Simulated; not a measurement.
H3AlN, SMILES `[NH2][AlH-]` (charge -1, multiplicity 3).

Z-matrix (Å, degrees):
```
N
H 1 1.0120
H 1 1.0120 2 107.68
Al 1 1.8717 2 118.19 3 137.19
H 4 1.6272 1 117.69 2 113.59
```
Charge -1, spin multiplicity 3.

Task: Give the CASSCF energy and the corrected energy for frozen-core SC-NEVPT2@CASSCF(2e,2o)/aug-cc-pVTZ // B3LYP-D3(BJ)/def2-TZVPD.

Result: 
```yaml
CASSCF energy: -298.1231 Ha
corrected_energy: -298.4226 Ha
```
